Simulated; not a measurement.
PBE against CCSD(T) for [SiH3]−, multiplicity 1. Each level is taken at its own relaxed geometries (where no basis is named, def2-TZVPD; correlated levels with the program's default frozen cores; DFT functionals carry a dispersion term only where D3 is named; B3LYP without a tag has the VWN-RPA local term).

The structure compared is the lowest at CCSD(T) among those that both levels reach and that pass the checks made (modes over 15 cm⁻¹, clear bonding, no singlet with degenerate open orbitals and, where defined, T1 under 0.022 for singlets or 0.03 for open shells and <S²> within 0.1 of the pure value). Its geometry at CCSD(T):

```xyz
4

Si     0.0000     0.0000     0.6148
H      1.3080     0.0000    -0.2049
H     -0.6540     1.1327    -0.2049
H     -0.6540    -1.1327    -0.2049
```
Charge -1, spin multiplicity 1.

```tsv
quantity	BLYP/6-31G*	B3LYP/6-31G*	HF/STO-3G	PBE	MP2	CCSD(T)
D3h saddle (trigonal planar; mode on H atoms) above the C3v minimum (kcal/mol)	31.1	31.4	-	…	-	29.3
mean Si–H bond (Å)	1.565	1.552	1.475	…	1.536	1.544
highest mode (cm⁻¹)	1826	1900	2551	…	1982	1927
harmonic zero-point energy (kcal/mol)	11.84	12.25	17.19	…	12.54	12.22
```

Estimate the withheld PBE values from the levels shown.


- D3h saddle (trigonal planar; mode on H atoms) above the C3v minimum (kcal/mol), PBE: 28.7
- mean Si–H bond (Å), PBE: 1.557
- highest mode (cm⁻¹), PBE: 1842
- harmonic zero-point energy (kcal/mol), PBE: 11.70

PBE − CCSD(T): D3h saddle (trigonal planar; mode on H atoms) above the C3v minimum (kcal/mol) -0.6; mean Si–H bond (Å) +0.014; highest mode (cm⁻¹) -85; harmonic zero-point energy (kcal/mol) -0.52.

A dash: that level gave no like point that passes the checks.

Energy differences are electronic, without zero-point terms. The ab initio and DFT runs are restricted. Only some starts were tried; other isomers or loose complexes may lie lower. Modes are matched by rank, not by symmetry. 

CCSD(T) is a level with limits of its own, so these are differences from it and not errors. Differences are taken before rounding.
CCSD(T): The log notes that the restricted HF determinant, a minimum among restricted ones, is lowered by spin polarisation, as is common in HF with low-lying triplets, stretched bonds or diradicals.
Bonds are judged by distance (1.2 times the sum of covalent radii, 1.32 for bridging hydrogen, 1.5 where pieces are held stiffly; atoms across a flat four-ring of two O, N, S or halogen bridges, and doubly bridged s-block atoms, are not joined).
